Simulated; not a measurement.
Reactions of CH₄FNSi, SMILES `N=C[SiH2]F`.

Computed with an electronic-structure code on PBE0-D4/def2-TZVP structures; ΔE is electronic, products minus reactants. CCSD(T)/CBS adds triple-zeta CCSD(T) − MP2 to the extrapolated MP2 energy (def2 sets, frozen cores). This one scheme is used for every species. Functionals use def2-TZVPP. For Ge outer-core shells are correlated without core-valence functions, which leaves a few kJ/mol of doubt a bond. Scalar relativity is left out up to krypton. One conformer a species, not always the lowest.

```json
{"reaction": "`N=C[SiH2]F` + CH₄ → `C[SiH2]C=N` + H–F", "CCSD(T)/CBS(def2) (eV)": "1.40"}
{"reaction": "`N=C[SiH2]F` → `N=CF` + `[SiH2]`", "CCSD(T)/CBS(def2) (eV)": "4.05"}
{"reaction": "`N=C[SiH2]F` + NH₃ → `N=C[SiH2]N` + H–F", "CCSD(T)/CBS(def2) (eV)": "0.85"}
{"reaction": "`N=C[SiH2]F` + H₂ → `N=C[SiH3]` + H–F", "CCSD(T)/CBS(def2) (eV)": "?"}
{"reaction": "`N=C[SiH2]F` + `OC[S][GeH3]` → `F[SiH2][GeH3]` + `N=CSCO`", "CCSD(T)/CBS(def2) (eV)": "0.29"}
{"reaction": "`N=C[SiH2]F` + `[NH2][AlH][C](=O)O[SiH3]` → `O=C(O[SiH3])[SiH2]F` + `N=[CH][AlH][NH2]`", "CCSD(T)/CBS(def2) (eV)": "0.16"}
{"reaction": "`N=C[SiH2]F` + `C#CNC` → `C#CN(C)[SiH2]F` + `C=N`", "CCSD(T)/CBS(def2) (eV)": "-0.86"}
{"reaction": "`N=C[SiH2]F` → `N=C(F)[SiH3]`", "CCSD(T)/CBS(def2) (eV)": "?"}
{"reaction": "`N=C[SiH2]F` + H₂O → `N=C[SiH2]O` + H–F", "CCSD(T)/CBS(def2) (eV)": "0.33"}
{"reaction": "`N=C[SiH2]F` + `[AlH2][CH2][SiH3]` → `N=[CH][AlH][CH2][SiH3]` + `F[SiH3]`", "CCSD(T)/CBS(def2) (eV)": "?"}
```

(1) Fill in the missing values. (Estimate.)

Largest T1 diagnostic: 0.016, for `[NH2][AlH][C](=O)O[SiH3]`.

## Answers

(1) Computed: `N=C[SiH2]F` + H₂ → `N=C[SiH3]` + H–F: +1.16 eV; `N=C[SiH2]F` → `N=C(F)[SiH3]`: +1.70 eV; `N=C[SiH2]F` + `[AlH2][CH2][SiH3]` → `N=[CH][AlH][CH2][SiH3]` + `F[SiH3]`: -0.03 eV.

Wall times of runs on species here (2 to 13 atoms): PBE0-D4/def2-TZVPP single point (25 runs), 0.05 to 4.6 s each; PBE0-D4/def2-TZVP relaxation (25 runs), 0.15 to 59 s each; CCSD(T)/def2-TZVPP single point (25 runs), 0.1 s to 7.7 min each; PBE0-D4/def2-TZVP vibrational analysis (20 runs), 0.15 s to 3 min each. They ran on 2 to 4 threads of various AMD EPYC, Arm Neoverse and Intel Xeon processors (where recorded). Some hosts were shared with other jobs. The program was a development build.
